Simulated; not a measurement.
Polarisability of the rutherfordium ion Rf3+, [Rn] 5f14 7s1, at imaginary frequency. Calculated with a radial shooting solver on a logarithmic mesh with Libxc functionals: scalar-relativistic Kohn-Sham, exchange-only LDA, spin-polarised, spherical densities, finite nucleus; open shells are filled with parallel spins first (spin-orbit coupling, left out, can overturn this in heavy ions); Fermi nuclear charge, rms radius 5.95 fm (estimated from 0.836 A^(1/3) + 0.57 fm). Response by self-consistent Sternheimer equations with the Hartree and adiabatic exchange-only LDA kernel, the relativistic mass of each level held fixed and spin-orbit coupling left out.

| w (hartree) | alpha1(iw) (bohr^3) | alpha2(iw) (bohr^5) |
|---|---|---|
| 0.00266 | 15.62 | 313.6 |
| 0.0143 | 15.60 | 297.6 |
| 0.0360 | 15.48 | 234.3 |
| 0.0697 | 15.12 | 148.9 |
| 0.118 | 14.29 | 91.95 |
| 0.186 | 12.81 | 63.40 |
| 0.280 | 10.73 | 48.27 |
| 0.413 | 8.472 | 37.80 |
| 0.605 | 6.448 | 28.57 |
| 0.892 | 4.801 | 20.09 |
| 1.35 | 3.431 | 13.00 |
| 2.12 | 2.239 | 7.595 |
| 3.59 | 1.241 | 3.756 |
| 6.94 | 0.5127 | 1.374 |
| 17.5 | 0.1189 | 0.2777 |

Static values: alpha1 = 15.62 bohr^3 (2.314 angstrom^3; uncoupled 25.03), alpha2 = 314.2 bohr^5, alpha3 = 690.3 bohr^7. C6 = 100.2, C8 = 3257, triple-dipole C9 = 991.0 atomic units. One-pole (London) frequency 4 C6 / (3 alpha1^2) = 0.548 hartree, against 1.026 for minus the highest occupied eigenvalue.

The calculation behind this took 7 s on one thread (processor not recorded).
